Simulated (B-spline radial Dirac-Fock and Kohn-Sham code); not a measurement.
# Energy-loss ionisation edge N3 of Eu

System: the free europium atom, configuration [Xe] 4f7 6s2. These are calculated numbers from a radial finite-basis atomic code; the model is the first Born approximation with generalised oscillator strengths from a Dirac-Hartree-Slater potential (longitudinal and transverse terms; continuum final states only, so no white lines or fine structure). The edge is taken at 257.0 eV (tabulated value).

The run's input, task.json:

```json
{"items": [{
  "Z": 63,
  "q": 0,
  "cfg": [[1, 0, 2], [2, 0, 2], [2, 1, 6], [3, 0, 2], [3, 1, 6], [3, 2, 10], [4, 0, 2], [4, 1, 6], [4, 2, 10], [4, 3, 7], [5, 0, 2], [5, 1, 6], [6, 0, 2]],
  "A": 153,
  "rrms": 5.1115,
  "do": "eels",
  "beams": [[60, 5], [60, 10], [60, 100], [100, 5], [100, 100], [120, 5], [120, 50], [120, 100], [200, 5], [200, 20], [300, 10], [300, 20], [300, 50], [300, 100]],
  "edges": {"N3": 257.0}
}]}
```

Launch: `python xray2_run.py task.json out`

Generalised oscillator strength df/dE of the whole subshell in 10⁻³ per eV, against momentum transfer:

```csv
q (1/a₀),3 eV above,10 eV above,15 eV above,40 eV above
0.0400,2.91,2.76,2.74,2.64
0.0695,2.91,2.76,2.74,2.64
0.121,2.91,2.76,2.74,2.63
0.210,2.91,2.76,2.74,2.63
0.365,2.90,2.77,2.75,2.61
0.634,2.90,2.81,2.78,2.58
1.10,2.97,3.00,2.96,2.57
1.91,3.46,3.78,3.81,2.99
3.33,3.57,4.40,4.75,4.19
5.78,1.09,1.59,1.88,2.11
10.0,0.0740,0.118,0.146,0.189
17.5,0.00168,0.00226,0.00266,0.00342
30.3,0.000125,0.000139,0.000151,0.000178
```

As q goes to zero the values tend to the optical oscillator strength. At 40 eV above the edge the largest value on this grid is at q = 3.33 per a₀; a free electron at rest would take up the loss of 297 eV at q = 4.67 per a₀, where the Bethe ridge forms once the loss is well above the edge energy.
